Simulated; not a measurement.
**Two structures, one formula**

The two ends of one reaction step of CH$_{9}$ClSi$_{2}$, singlet (PBE0-D4/def2-TZVP).

A:

```json
{"atom": "Si1", "x (Å)": "-0.5658", "y (Å)": "-0.3388", "z (Å)": "-0.6704"}
{"atom": "Cl2", "x (Å)": "3.1854", "y (Å)": "0.8420", "z (Å)": "-0.4383"}
{"atom": "H3", "x (Å)": "0.6014", "y (Å)": "-0.6363", "z (Å)": "-1.5642"}
{"atom": "H4", "x (Å)": "-1.7552", "y (Å)": "-0.9340", "z (Å)": "-1.3409"}
{"atom": "Si5", "x (Å)": "-0.2020", "y (Å)": "-1.4047", "z (Å)": "1.3812"}
{"atom": "H6", "x (Å)": "2.2628", "y (Å)": "0.1741", "z (Å)": "-1.0345"}
{"atom": "C7", "x (Å)": "-0.7567", "y (Å)": "1.5158", "z (Å)": "-0.4885"}
{"atom": "H8", "x (Å)": "1.0146", "y (Å)": "-0.8578", "z (Å)": "2.0394"}
{"atom": "H9", "x (Å)": "-1.3678", "y (Å)": "-1.1831", "z (Å)": "2.2805"}
{"atom": "H10", "x (Å)": "-0.0261", "y (Å)": "-2.8691", "z (Å)": "1.1856"}
{"atom": "H11", "x (Å)": "0.1391", "y (Å)": "1.9534", "z (Å)": "-0.0428"}
{"atom": "H12", "x (Å)": "-1.6082", "y (Å)": "1.7524", "z (Å)": "0.1533"}
{"atom": "H13", "x (Å)": "-0.9212", "y (Å)": "1.9860", "z (Å)": "-1.4605"}
```

B:

```json
{"atom": "Si1", "x (Å)": "0.1334", "y (Å)": "-1.5468", "z (Å)": "-0.8815"}
{"atom": "Cl2", "x (Å)": "2.0145", "y (Å)": "-0.8783", "z (Å)": "-1.4117"}
{"atom": "H3", "x (Å)": "-0.0254", "y (Å)": "-2.9173", "z (Å)": "-1.4309"}
{"atom": "H4", "x (Å)": "-0.8637", "y (Å)": "-0.6544", "z (Å)": "-1.5230"}
{"atom": "Si5", "x (Å)": "-0.0419", "y (Å)": "-1.5345", "z (Å)": "1.4499"}
{"atom": "H6", "x (Å)": "0.7551", "y (Å)": "1.9157", "z (Å)": "-0.5682"}
{"atom": "C7", "x (Å)": "-0.1940", "y (Å)": "2.4273", "z (Å)": "-0.4091"}
{"atom": "H8", "x (Å)": "0.2058", "y (Å)": "-0.1658", "z (Å)": "1.9706"}
{"atom": "H9", "x (Å)": "-1.4085", "y (Å)": "-1.9716", "z (Å)": "1.8450"}
{"atom": "H10", "x (Å)": "0.9567", "y (Å)": "-2.4718", "z (Å)": "2.0267"}
{"atom": "H11", "x (Å)": "-0.0167", "y (Å)": "3.4977", "z (Å)": "-0.3069"}
{"atom": "H12", "x (Å)": "-0.6647", "y (Å)": "2.0518", "z (Å)": "0.4995"}
{"atom": "H13", "x (Å)": "-0.8503", "y (Å)": "2.2481", "z (Å)": "-1.2605"}
```

Program: an electronic-structure code. Basis: def2-TZVPP. Cores are frozen in the correlated methods. B3LYP uses VWN-RPA correlation.

(1) Which structure is lower at CCSD(T), and by how much? (An estimate is asked for; the value comes from the calculation.)

T1 diagnostic: at most 0.011.

Results:

(1) The calculation gives: B, by 92.9 kJ/mol (electronic energy, against the other). By their contacts, A is a complex of CH₈Si₂ ([CH3][SiH2][SiH3]) + HCl and B is a complex of Si₂H₅Cl ([SiH3][SiH2][Cl]) + CH₄.

All methods give the same order:

```tsv
method	E(B) − E(A) (kJ/mol)
SPW92	-80.1
PBE-D4	-90.3
BLYP-D4	-95.0
r2SCAN-D4	-96.8
B97M-V	-97.4
PBE0-D4	-93.4
B3LYP-D4	-97.5
r2SCAN0-D4	-98.0
BHLYP-D4	-102.6
CAM-B3LYP-D4	-96.7
wB97X-V	-97.0
wB97M-V	-96.4
B2PLYP	-99.2
PBE-QIDH	-96.5
RPA on PBE	-92.1
HF	-113.4
MP2	-96.7
CCSD	-94.8
CCSD(T)	-92.9
```

Labels in which every atom is bracketed show which atoms are joined, not bond orders.

For scale, one of the runs: CCSD(T)/def2-TZVPP, 283 basis functions, launched by `dft run in.yaml --threads 8 --pin off --events-out ev --progress --plain --max-ram 19148MiB`. Hardware: 8 CPU threads of an Intel Xeon Platinum 8488C, shared host. Wall time 69 s; peak host memory 7.5 GiB.
